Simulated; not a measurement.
Results of a calculation; reference values are marked as such.
All-electron atom: Ds I in [Rn] 5f14 6d9 7s1 (a chosen configuration; the ground configuration is not known). Code: a radial shooting solver on a logarithmic mesh with Libxc functionals. Model: scalar-relativistic Kohn-Sham, B86b exchange with PBE correlation, spin-polarised, spherical densities, finite nucleus; open shells are filled with parallel spins first (spin-orbit coupling, left out, can overturn this in heavy ions); Fermi nuclear charge, rms radius 6.05 fm (estimated from 0.836 A^(1/3) + 0.57 fm).

X-ray form factor f0, the Fourier transform of the density (f0(0) = 110):

sin(theta)/lambda (1/angstrom),f0 (electrons)
0.05,108.585
0.1,104.842
0.15,99.823
0.2,94.418
0.25,89.118
0.3,84.120
0.4,75.193
0.5,67.608
0.6,61.174
0.8,51.040
1,43.618
1.25,36.908
1.5,31.886
2,24.085

Cost: the run behind this took 0.41 s of wall time on one thread of AMD EPYC 7R43. The host was shared, so the time is rough.
